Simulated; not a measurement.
Results of a calculation; reference values are marked as such.
Polarisability of neutral uranium, [Rn] 5f3 6d1 7s2, at imaginary frequency. Level of theory: scalar-relativistic Kohn-Sham, LDA (Slater exchange, Perdew-Wang correlation), spin-polarised, spherical densities, finite nucleus; open shells are filled with parallel spins first (spin-orbit coupling, left out, can overturn this in heavy ions); Fermi nuclear charge, rms radius 5.8571 fm (a radial shooting solver on a logarithmic mesh with Libxc functionals). Response by self-consistent Sternheimer equations with the Hartree and adiabatic LDA kernel, the relativistic mass of each level held fixed and spin-orbit coupling left out.

w (hartree),alpha1(iw) (bohr^3)
0.00266,145.7
0.0143,143.7
0.0360,134.5
0.0697,114.1
0.118,85.57
0.186,57.72
0.280,36.84
0.413,23.26
0.605,14.78
0.892,9.289
1.35,5.558
2.12,3.030
3.59,1.430
6.94,0.5215
17.5,0.1157

Static values: alpha1 = 145.8 bohr^3 (21.60 angstrom^3; uncoupled 294.5). Recommended static value: 129 bohr^3 (Schwerdtfeger and Nagle, 2023 table).

Time and hardware: the run behind this took 2.1 s (wall time) on one thread (processor not recorded).
